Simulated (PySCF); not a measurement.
## Lr⁷⁶⁺: fine-structure interval

Lr⁷⁶⁺ [Ar] 3d9 [3d3/2^4 3d5/2^5, M_J = 5/2] → Lr⁷⁶⁺ [Ar] 3d9 [3d3/2^3 3d5/2^6, M_J = 3/2], as a difference of total energies. Computed with PySCF 2.14 in an uncontracted even-tempered set (15 s from 30 bohr⁻², ratio 2.8; 13 p from 39 bohr⁻², ratio 2.8; 8 d from 39 bohr⁻², ratio 2.8; 3 f from 140 bohr⁻², ratio 3), with the two-component X2C-1e Hamiltonian. Correlated levels: [Ne] frozen; the 66 highest virtual spinors dropped. "Screened" scales the spin-orbit matrix elements by Boettger's factors to mimic the two-electron term; Breit and QED terms are absent.

```csv
method,fine-structure interval (cm⁻¹)
GHF (screened spin-orbit),2652900
GMP2 (screened spin-orbit),2651900
GHF (bare spin-orbit),2944600
```
